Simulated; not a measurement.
All-electron atom: the bismuth ion Bi3+ in [Xe] 4f14 5d9 6s2 6p1 (not the ground configuration). Calculated with a radial shooting solver on a logarithmic mesh with Libxc functionals: scalar-relativistic Kohn-Sham, OLYP, spin-polarised, spherical densities, finite nucleus; open shells are filled with parallel spins first (spin-orbit coupling, left out, can overturn this in heavy ions); Fermi nuclear charge, rms radius 5.5211 fm.

Unscreened Slater integrals over Kohn-Sham orbitals (eV). They are taken over the spin-up orbitals. Empty in this configuration: 7s.

F0(6p,6p): 10.247
F2(6p,6p): 5.6362
F0(6p,6s): 11.158
G1(6p,6s): 7.0399
F0(6p,5d): 12.447
F2(6p,5d): 4.2076
G1(6p,5d): 1.5596
G3(6p,5d): 1.3818
F0(6p,5p): 12.815
F2(6p,5p): 3.3486
G0(6p,5p): 0.59353
G2(6p,5p): 0.81278
F0(6p,7s): 6.8965
G1(6p,7s): 0.85959
F0(6s,6s): 12.506
F0(6s,5d): 14.666
G2(6s,5d): 3.0202
F0(6s,5p): 15.256
G1(6s,5p): 1.2728
F0(6s,7s): 7.1235
G0(6s,7s): 0.40857
F0(5d,5d): 20.577
F2(5d,5d): 10.850
F4(5d,5d): 7.2910
F0(5d,5p): 22.753
F2(5d,5p): 11.640
G1(5d,5p): 14.270
G3(5d,5p): 8.9194
F0(5d,7s): 7.5248
G2(5d,7s): 0.41615
F0(5p,5p): 25.970
F2(5p,5p): 14.035
F0(5p,7s): 7.6494
G1(5p,7s): 0.23591
F0(7s,7s): 5.8272

Derived for the open shells (J is the average intra-shell exchange parameter used in DFT+U). 5d: Racah B = F2/49 - 5 F4/441 = 0.1388 eV, C = 35 F4/441 = 0.5787 eV, C/B = 4.17, F4/F2 = 0.672, J = (F2 + F4)/14 = 1.296 eV. 6p: J = F2/5 = 1.127 eV.

Cost: the calculation behind this took 0.42 s (wall time) on one thread (processor not recorded).
